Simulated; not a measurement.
Species: Pb3+. Configuration: [Xe] 4f14 5d10 6s0.5 5f0.5 (fractional occupations, a model configuration).

Calculated with a radial shooting solver on a logarithmic mesh with Libxc functionals: scalar-relativistic Kohn-Sham, BLYP, spin-polarised, spherical densities, finite nucleus; open shells are filled with parallel spins first (spin-orbit coupling, left out, can overturn this in heavy ions); Fermi nuclear charge, rms radius 5.5012 fm.

Energy parts (eV):
| part | energy |
|---|---|
| total | -568029.54 |
| kinetic | 641576.23 |
| electron-nucleus | -1415360.89 |
| Hartree | 216271.46 |
| exchange-correlation | -10516.33 |

Orbitals (lengths in bohr, moments of r in powers of bohr; <r^-3> diverges for s and p1/2; r(90%) holds 90 % of the orbital's charge):
| orbital | occ. | eigenvalue (eV) | r(90%) | <r^2> | <r^-3> |
|---|---|---|---|---|---|
| 1s up | 1 | -88113.48 | 0.0294 | 0.0003574 | - |
| 1s down | 1 | -88113.46 | 0.0294 | 0.0003574 | - |
| 2s up | 1 | -15787.09 | 0.105 | 0.005422 | - |
| 2s down | 1 | -15787.08 | 0.105 | 0.005422 | - |
| 2p up | 3 | -13552.52 | 0.100 | 0.004617 | 29560 |
| 2p down | 3 | -13552.52 | 0.100 | 0.004617 | 29560 |
| 3s up | 1 | -3813.077 | 0.256 | 0.03487 | - |
| 3s down | 1 | -3813.065 | 0.256 | 0.03487 | - |
| 3p up | 3 | -3171.991 | 0.264 | 0.03612 | 6857 |
| 3p down | 3 | -3171.979 | 0.264 | 0.03612 | 6857 |
| 3d up | 5 | -2516.347 | 0.248 | 0.02992 | 832.9 |
| 3d down | 5 | -2516.337 | 0.248 | 0.02992 | 832.9 |
| 4s up | 1 | -886.8331 | 0.550 | 0.1666 | - |
| 4s down | 1 | -886.8170 | 0.550 | 0.1666 | - |
| 4p up | 3 | -676.6285 | 0.594 | 0.1909 | 1686 |
| 4p down | 3 | -676.6108 | 0.594 | 0.1909 | 1686 |
| 4d up | 5 | -432.8494 | 0.641 | 0.2143 | 181.1 |
| 4d down | 5 | -432.8293 | 0.641 | 0.2143 | 181.1 |
| 5s up | 1 | -174.7556 | 1.21 | 0.8152 | - |
| 5s down | 1 | -174.7138 | 1.21 | 0.8147 | - |
| 4f up | 7 | -163.6863 | 0.720 | 0.2466 | 36.72 |
| 4f down | 7 | -163.6635 | 0.720 | 0.2466 | 36.72 |
| 5p up | 3 | -116.4366 | 1.41 | 1.072 | 314.4 |
| 5p down | 3 | -116.3653 | 1.40 | 1.070 | 314.9 |
| 5d up | 5 | -51.3268 | 1.92 | 1.875 | 21.89 |
| 5d down | 5 | -51.1056 | 1.91 | 1.862 | 22.06 |
| 6s up | 0.5 | -39.3319 | 2.98 | 4.844 | - |
| 6s down | 0 | -38.7861 | 2.99 | 4.863 | - |
| 6p up | 0 | -27.7711 | 3.66 | 7.291 | 40.02 |
| 6p down | 0 | -27.2899 | 3.68 | 7.348 | 39.37 |
| 7s up | 0 | -16.2771 | 6.09 | 20.99 | - |
| 6d up | 0 | -15.9112 | 5.31 | 15.24 | 2.500 |
| 5f up | 0.5 | -11.7832 | 5.71 | 15.98 | 0.2693 |
| 6f up | 0 | -6.9720 | 10.7 | 61.23 | 0.1616 |

The highest occupied level is 5f up at -11.783 eV. The configuration is held as typed, so some empty levels lie below it. The electron density at the nucleus is 2.957e+06 e/bohr^3 (large components only).

Run time: the run behind this needed 0.31 s of wall time on one thread (processor not recorded).
